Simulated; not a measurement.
`C[SiH]([AlH2])Cl` → `[CH3][AlH2]` + `[SiH]Cl`  (silylene formation by 1,1-elimination)

Isolated molecules relaxed with PBE0-D4/def2-TZVP; ΔE leaves out vibrations. CCSD(T)/CBS is the MP2 limit (def2-TZVPP, def2-QZVPP) plus CCSD(T) − MP2 in def2-TZVPP, frozen cores. This one scheme is used for every species. Functionals use def2-TZVPP.

`C[SiH]([AlH2])Cl`:

Cartesian coordinates in Å:
```
C -1.128 -0.213 -1.149
Si 0.172 0.700 -0.158
Al 1.087 -0.556 1.756
Cl 1.729 1.194 -1.450
H -0.734 -1.149 -1.552
H -1.988 -0.445 -0.514
H -1.470 0.403 -1.983
H -0.407 2.003 0.283
H 2.630 -0.916 1.844
H 0.108 -1.021 2.922
```

`[CH3][AlH2]`:

```xyz
7

C    -0.260    0.853    0.080
Al    0.336   -0.995   -0.102
H    -0.160    1.420   -0.849
H    -1.324    0.870    0.347
H     0.269    1.387    0.873
H     0.255   -1.738   -1.506
H     0.884   -1.797    1.157
```

`[SiH]Cl`:

```xyz
3

Si    0.046    0.741   -0.360
Cl   -1.208   -0.901   -0.148
H     1.162    0.160    0.508
```

```json
{"level": "CAM-B3LYP-D4", "ΔE (kcal/mol)": "46.5"}
{"level": "B2PLYP", "ΔE (kcal/mol)": "44.3"}
{"level": "HF/def2-TZVPP", "ΔE (kcal/mol)": "43.2"}
{"level": "SCS-MP2/def2-QZVPP", "ΔE (kcal/mol)": "47.1"}
```

(1) What does CCSD(T)/CBS give? (Best estimate.)

Largest T1 diagnostic among the species: 0.013.

Answers

(1) The program gave: +47.2 kcal/mol. The listed levels differ from it by -0.7, -2.9, -4.0, -0.1 kcal/mol.

At CCSD(T), def2-SVP lies −4.1 kcal/mol from the extrapolated value and def2-TZVPP −1.3 kcal/mol. From PBE to PBE0 (25 % exact exchange), in def2-TZVPP and without D4, ΔE moves by +3.0 kcal/mol.

CCSD(T)/CBS has its own doubt, a few kJ/mol and more with outer-core shells, so smaller differences from it don't rank the levels.

Wall-clock times of runs on species here (3 to 10 atoms): CCSD(T)/def2-SVP single point (3 runs), 0.55 to 3.9 s each; B3LYP-D4/def2-TZVPP single point (3 runs), 1.3 to 8.5 s each; CAM-B3LYP-D4/def2-TZVPP single point (3 runs), 1.3 to 6.5 s each; CCSD(T)/def2-TZVPP single point (3 runs), 2.2 s to 7.4 min each; MP2/def2-QZVPP single point, 32 s; CCSD(T)/def2-QZVPP single point (2 runs), 16 s to 6.2 min each. They ran on 2 threads of Arm Neoverse V1 (where recorded). Some hosts were shared, so the times are rough. The program was a development build.
